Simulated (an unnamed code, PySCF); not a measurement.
C2H9FGaN, singlet, at a GFN2-xTB geometry (such geometries of metal compounds can be far from the true shape). Base run: PySCF with CASSCF(4,4)/STO-3G.

Here is a job for PySCF.
```python
from pyscf import gto, scf, mcscf
import numpy

mol = gto.M(
    atom='''
Ga    0.770540    0.592616    0.141028
H     2.027849   -0.176118    0.588091
H     0.707764    1.485756   -1.109580
F    -0.157155    1.227963    1.488742
C    -0.243856   -2.166743   -0.831199
N    -0.707707   -0.936625   -0.199567
C    -1.844634   -0.343195   -0.898245
H    -1.034103   -2.923155   -0.881716
H     0.096058   -1.938950   -1.842333
H     0.600607   -2.563401   -0.266233
H    -1.013266   -1.159895    0.750245
H    -2.702121   -1.021949   -0.939827
H    -1.540771   -0.084785   -1.914026
H    -2.129465    0.575728   -0.381556
''',
    basis='sto-3g',
    charge=0,
    spin=0,
    verbose=3,
)

mf = scf.RHF(mol)
mf.kernel()
mc = mcscf.CASSCF(mf, 4, 4)
mc.fix_spin_(ss=0.0)
mc.kernel()
occ = numpy.linalg.eigvalsh(mc.fcisolver.make_rdm1(mc.ci, mc.ncas, mc.nelecas))[::-1]
ss = mc.fcisolver.spin_square(mc.ci, mc.ncas, mc.nelecas)[0]
print('natural occupations', occ.round(4), ' <S^2>', round(ss, 4))
```

Programs used: unnamed code, PySCF; a row that names a program was run with it.

Each row names what was changed in the base input (with any setting that the change needs).

```json
[
 {"change": "base", "ΔE vs base (mEh)": "0.000", "natural occupations": "1.99 1.97 0.03 0.01", "<S^2> of the state": "0.00", "outcome": "converged"},
 {"change": "orbitals = fixed (CASCI)", "ΔE vs base (mEh)": "25.856", "natural occupations": "2.00 2.00 0.00 0.00", "<S^2> of the state": "0.00", "outcome": "converged"},
 {"change": "start = MP2 natural orbitals", "ΔE vs base (mEh)": "0.000", "natural occupations": "1.99 1.97 0.03 0.01", "<S^2> of the state": "0.00", "outcome": "converged"},
 {"change": "code = unnamed; correction = SC-NEVPT2, all electrons", "ΔE vs base (mEh)": "-207.8", "natural occupations": "-", "<S^2> of the state": "-", "outcome": "converged"},
 {"change": "active space = 6 electrons, 8 orbitals", "ΔE vs base (mEh)": "-", "natural occupations": "-", "<S^2> of the state": "-", "outcome": "not converged"},
 {"change": "solver = newton", "ΔE vs base (mEh)": "-5.141", "natural occupations": "1.98 1.97 0.03 0.02", "<S^2> of the state": "0.00", "outcome": "converged"},
 {"change": "orbitals = fixed (CASCI); correction = SC-NEVPT2", "ΔE vs base (mEh)": "…", "natural occupations": "2.00 2.00 0.00 0.00", "<S^2> of the state": "0.00", "outcome": "converged"},
 {"change": "correction = SC-NEVPT2", "ΔE vs base (mEh)": "…", "natural occupations": "1.99 1.97 0.03 0.01", "<S^2> of the state": "0.00", "outcome": "converged"},
 {"change": "active space = 4 electrons, 5 orbitals", "ΔE vs base (mEh)": "-", "natural occupations": "-", "<S^2> of the state": "-", "outcome": "not converged"},
 {"change": "code = unnamed", "ΔE vs base (mEh)": "-5.258", "natural occupations": "-", "<S^2> of the state": "-", "outcome": "converged"},
 {"change": "active space = 10 electrons, 9 orbitals", "ΔE vs base (mEh)": "-", "natural occupations": "-", "<S^2> of the state": "-", "outcome": "not converged"}
]
```

Problem. Fill in the missing entries.

Solution. 
- orbitals = fixed (CASCI); correction = SC-NEVPT2, ΔE vs base (mEh): -199.0
- correction = SC-NEVPT2, ΔE vs base (mEh): -206.3

Active orbitals are taken around the Fermi level unless the row says otherwise; CASSCF can end in different local minima, and two programs can end on different orbitals. State-averaged rows give the lowest state.
